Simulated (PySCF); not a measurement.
[Dy(CO)]3+ at several levels of theory

Computed with PySCF 2.14.0 (density fitting, no spin-orbit coupling) at the geometry relaxed with PBE0:

```xyz
3
[Dy(CO)]3+ (singlet in the valence; each metal's 4f electrons, 9 of them, lie in its core potential, out of spins and levels)
Dy    0.0000    0.0000   -0.5566
C     0.0000    0.0000    1.9993
O     0.0000    0.0000    3.1103
```

| level | basis | state | HOMO (eV) | gap (eV) | charge on Dy1 (e) | population of f-type functions on Dy1 (polarisation alone where 4f lies in the core) | dipole about the centre of mass (D) | largest force component (eV/Å) |
| --- | --- | --- | --- | --- | --- | --- | --- | --- |
| PBE0 | Dy lcecp-1-SVP with ECP55, C def2-SVP, O def2-SVP | singlet | -28.96 | 7.49 | 2.64 | 0.01 | 1.59 | 0.00 |
| PBE0 | Dy lcecp-1-TZVP with ECP55, C def2-TZVP, O def2-TZVP | singlet | -28.81 | 7.39 | 2.67 | 0.01 | 1.48 | 0.65 |

In the lcecp rows the 4f levels are missing from HOMO and gap, and the state counts the valence alone.

Charges are Mulliken's, which hang on the basis. The relaxation used the grid (50, 194), these runs (75, 302) or, all-electron (x2c bases, spin-free X2C Hamiltonian), (99, 590).

Problem. A further run in the first row's basis gives HOMO (eV) -27.21, gap (eV) 4.78, charge on Dy1 (e) 2.59, population of f-type functions on Dy1 (polarisation alone where 4f lies in the core) 0.01, dipole about the centre of mass (D) 1.04, largest force component (eV/Å) 2.47. Which level was it?
A. revPBE
B. TPSSh

Solution. A. The others give HOMO -28.03 eV (TPSSh).

In the first row's basis the gap widens with exact exchange: 4.8 eV for revPBE (none); 6.2 to 7.5 eV for TPSSh, PBE0 (a fixed share).

An lcecp potential fixes the number of 4f electrons, so in runs with it no electron can move into or out of that shell.

One of the runs behind this, made with PySCF (3 atoms in its input), took 1.5 s (wall time) on 2 threads of Arm Neoverse V1. The host was shared with other jobs, which can slow a run.
